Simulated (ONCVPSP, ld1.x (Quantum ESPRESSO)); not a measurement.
## Hardness and transferability of assorted potentials

Generated with ld1.x 7.5 (TM, RRKJ, ultrasoft, PAW), atompaw 4.2 or ONCVPSP 4.0.1. The cutoff is in Ry: for ld1.x and atompaw files where the sum of valence levels is converged to 10 mRy in a Bessel basis, for ONCV files where the hardest occupied wave has 1 mHa per electron of residual kinetic energy. The error is the largest all-electron minus pseudo excitation energy over each file’s own test configurations (ionisations up to +4, promotions, holes and added fractions of an electron), all of which were solved. The labels leave out finer settings (local radius, basis sizes, second energies), which also bear on the numbers. Spin-polarised tests are not counted. The rows are a selection from randomly drawn settings: files with unsolved tests, undetermined cutoffs or missed reference levels are left out.

A true bound ghost makes a file unfit for plane-wave use even where its test errors are small: the radial tests pick states by their node count and pass the ghost by.

```csv
element,potential,cutoff (Ry),largest error (meV),bound ghosts
Be,"ONCV, PBEsol, scalar-relativistic, rc 0.85/0.80/0.90 (spd), local smoothed, core correction no, reference 1s2 2s2, qcut 16.5/9.5/9.3, projectors 2/2/2",172,+1067,none
B,"ONCV, revPBE, scalar-relativistic, rc 1.60/2.35 (sp), local smoothed, core correction no, reference 2s2 2p1, qcut 3.8/5.5, projectors 2/2",26,+111,none
As,"ONCV, LDA (Perdew-Wang 92), scalar-relativistic, rc 1.25/1.90 (sp), local smoothed, core correction yes, reference 4s2 4p3, qcut 4.8/4.3, projectors 1/2",62,-25,s
Cd,"ONCV, PBE, scalar-relativistic, rc 1.30/1.10/1.25/1.10 (spdf), local f, core correction no, reference 4s2 4p6 4d10 5s2, qcut 10.6/7.2/6.6/11.5, projectors 2/3/2/0",259,-9.8,p
Np,"ONCV, PBE, scalar-relativistic, rc 2.05/2.00/2.65/1.30 (spdf), local smoothed, core correction yes, reference 5f4 6s2 6p6 6d1.5 7s1.5, qcut 5.3/3.6/3.8/9.2, projectors 2/1/3/2",100,-121,"s, p"
Cm,"ONCV, PBE, scalar-relativistic, rc 2.45/2.60/2.80 (spd), local smoothed, core correction yes, reference 6s2 6p6 6d1 7s1.75 7p0.25, qcut 4.8/5.5/3, projectors 2/2/2",14,-161,none
```

Question: Fill in the row for Sr: TM, BP86, fully relativistic, rc 2.30/2.15/3.35 (spd), local s, core correction yes, reference 4s2 4p6 4d0 5s0 5p0.

Answer: cutoff 18 Ry, largest error +1497 meV, bound ghosts: none.

Question: Fill in the row for As: ONCV, PBE, scalar-relativistic, rc 1.05/0.95/0.95 (spd), local smoothed, core correction yes, reference 3s2 3p6 3d10 4s2 4p2.5, qcut 13.7/15.5/17.7, projectors 2/2/2.

Answer: cutoff 239 Ry, largest error -89 meV, bound ghosts: none.

Run times: 8 timed runs behind this took 2.8 to 12 s of wall time each (median 4.9 s), on one thread (processor not recorded).
